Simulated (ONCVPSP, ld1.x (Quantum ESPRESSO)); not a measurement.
## Pseudopotentials across the periodic table

Generated with ld1.x 7.5 (TM, RRKJ, ultrasoft, PAW), atompaw 4.2 or ONCVPSP 4.0.1. The cutoff is in Ry: for ld1.x and atompaw files where the sum of valence levels is converged to 10 mRy in a Bessel basis, for ONCV files where the hardest occupied wave has 1 mHa per electron of residual kinetic energy. The error is the largest all-electron minus pseudo excitation energy over each file’s own four to seven test configurations (ionisations up to +4, promotions, holes and added fractions of an electron), all of which were solved. The labels leave out finer settings (local radius, basis sizes, second energies), which also bear on the numbers. Spin-polarised tests are not counted. The rows are a selection from randomly drawn settings: files with unsolved tests, undetermined cutoffs or missed reference levels are left out.

A true bound ghost makes a file unfit for plane-wave use even where its test errors are small: the radial tests pick states by their node count and pass the ghost by.

```csv
element,potential,cutoff (Ry),largest error (meV),bound ghosts
Tc,"ONCV, PBE, scalar-relativistic, rc 1.38/1.30/1.18 (spd), local smoothed, core correction yes, reference 4s2 4p6 4d5 5s1, qcut 7.2/10.2/7, projectors 2/1/1",76,-3.0,none
Sn,"ONCV, PBE, scalar-relativistic, rc 1.85/2.15/1.00 (spd), local smoothed, core correction yes, reference 4d10 5s1.5 5p2.5, qcut 2.7/3.3/9.5, projectors 2/2/1",86,+108,"s, p"
I,"TM, LDA (PZ), fully relativistic, rc 1.50/1.75/1.28 (spd), local smoothed, core correction yes, reference 4d10 5s1.75 5p5.25",110,-229,s
At,"ONCV, revPBE, scalar-relativistic, rc 1.55/1.90 (sp), local smoothed, core correction no, reference 6s1.75 6p5.25, qcut 3.9/4.1, projectors 1/2",178,-51,s
Th,"ONCV, PBEsol, scalar-relativistic, rc 1.75/2.00/3.60/3.60 (spdf), local smoothed, core correction yes, reference 6s2 6p6 6d1, qcut 3.9/5/4.9/3.5, projectors 2/2/1/2",99,+36,none
```

**Question.** Fill in the row for Se: RRKJ, PBEsol, scalar-relativistic, rc 1.50/1.85/1.10/1.60 (spdf), local smoothed, core correction yes, reference 3d10 4s2 4p4.

**Answer.** cutoff 200 Ry, largest error +154 meV, bound ghosts: none.

**Question.** Fill in the row for Pt: ONCV, PW91, scalar-relativistic, rc 2.30/2.25/1.35/0.75 (spdf), local smoothed, core correction no, reference 4f14 5d9 6s1, qcut 2.9/3.7/7.9/19.5, projectors 2/2/2/3.

**Answer.** cutoff 379 Ry, largest error +19 meV, bound ghosts: s, p.

**Question.** Fill in the row for Mo: ONCV, revPBE, scalar-relativistic, rc 1.95/2.25/2.55 (spd), local smoothed, core correction yes, reference 4s2 4p6 4d5 5s0.5 5p0.5, qcut 6.2/6.9/6.8, projectors 2/2/1.

**Answer.** cutoff 29 Ry, largest error -3.1 meV, bound ghosts: none.

Cost: 8 timed runs behind this took 3.6 to 8.6 s of wall time each (median 4.4 s), on one thread (processor not recorded).
